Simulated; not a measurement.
Reactions of `B[O][SnH2][BH]O`.

Gas-phase electronic energies from the program, PBE0-D4/def2-TZVP geometries. CCSD(T)/CBS adds triple-zeta CCSD(T) − MP2 to the extrapolated MP2 energy (def2 sets, frozen cores). This one scheme is used for every species, atoms too. For atomizations the MP2-based limit and the directly extrapolated one differ by several kJ/mol either way, and by 10 to 25 for some Ge, Se and Sn compounds, so smaller differences from it don't rank the levels. DFT in def2-TZVPP. B3LYP here is the variant with VWN-RPA as its local correlation; programs differ in this. No spin–orbit coupling; open shells (•) take unrestricted orbitals. Spin–orbit coupling would lower the free atoms: a little for B, O; strongly for Sn. def2 core potentials past Kr. Bonds to Br, Sn, Te are less sure, by a few kJ/mol each and by 10 to 20 or more in all where they break to atoms, as the def2 sets lack core-valence functions. Scalar relativity is left out up to krypton. One conformer a species, not always the lowest. Close contacts that the SMILES don't draw, and that count in the energies: O···B 1.68 Å in `BC(O)CO`.

| reaction | B3LYP-D4 (eV) | HF/CBS(def2) (eV) | r2SCAN-D4 (eV) | PBE0-D4 (eV) |
| --- | --- | --- | --- | --- |
| `B[O][SnH2][BH]O` + H–F → `O[BH][SnH2][F]` + `BO` | -0.43 | -0.51 | -0.47 | -0.40 |
| `B[O][SnH2][BH]O` + `CC(N)O` → `BNC(C)O` + `O[BH][SnH2][OH]` | 0.13 | 0.11 | 0.12 | 0.09 |
| `B[O][SnH2][BH]O` + `[CH3][Al]([CH3])[NH2]` → `B[NH][Al]([CH3])[CH3]` + `O[BH][SnH2][OH]` | 0.36 | 0.28 | 0.35 | 0.31 |
| `B[O][SnH2][BH]O` + `O[Si](F)(F)Br` → `O[BH][SnH2][OH]` + `BO[Si](F)(F)Br` | 0.34 | 0.15 | 0.36 | 0.35 |
| `B[O][SnH2][BH]O` + `N[SiH2][TeH]` → `B[Te][SiH2]N` + `O[BH][SnH2][OH]` | 1.03 | 1.08 | 0.96 | 0.92 |
| `B[O][SnH2][BH]O` → 2 B• + 6 H• + 2 O• + Sn• | 39.50 | 28.99 | 39.69 | 39.23 |
| `B[O][SnH2][BH]O` + H₂O → `O[BH][SnH2][OH]` + `BO` | 0.23 | 0.08 | 0.22 | 0.22 |
| `B[O][SnH2][BH]O` + `OCCO` → `BC(O)CO` + `O[BH][SnH2][OH]` | 1.73 | 1.92 | 1.61 | 1.59 |
| `B[O][SnH2][BH]O` + silanol → `B[SiH2]O` + `O[BH][SnH2][OH]` | 2.04 | 1.96 | 2.00 | 1.92 |
| `B[O][SnH2][BH]O` + `O[SiH2][SiH2]F` → `O[BH][SnH2][F]` + `BO[SiH2][SiH2]O` | 0.04 | 0.04 | 0.03 | 0.05 |

**Question.** Give the CCSD(T)/CBS values in the same order. (Best estimate.)

**Answer.** The calculation gave: -0.35, 0.09, 0.31, 0.30, 0.90, 39.56, 0.23, 1.62, 1.96, 0.08 eV.

Largest T1 diagnostic: 0.016, for `B[O][SnH2][BH]O`.

Wall times of runs on species here (2 to 14 atoms): PBE0-D4/def2-TZVPP single point (20 runs), 0.15 to 4.5 s each on 2 to 4 threads; B3LYP-D4/def2-TZVPP single point (20 runs), 0.25 to 7 s each on 2 to 4 threads; r2SCAN-D4/def2-TZVPP single point (20 runs), 0.45 to 8 s each on 2 to 4 threads; PBE0-D4/def2-TZVP relaxation (20 runs), 0.76 s to 4.7 min each on 2 to 4 threads; CCSD(T)/def2-TZVPP single point (20 runs), 0.25 s to 4.6 min each on 2 to 4 threads, plus one NVIDIA H100 GPU for 2 of the runs; PBE0-D4/def2-TZVP vibrational analysis (16 runs), 0.8 s to 3.1 min each on 2 to 4 threads. They ran on various AMD EPYC, Arm Neoverse and Intel Xeon processors (where recorded). Some hosts and some GPUs were shared, so the times are rough. The program was a development build.
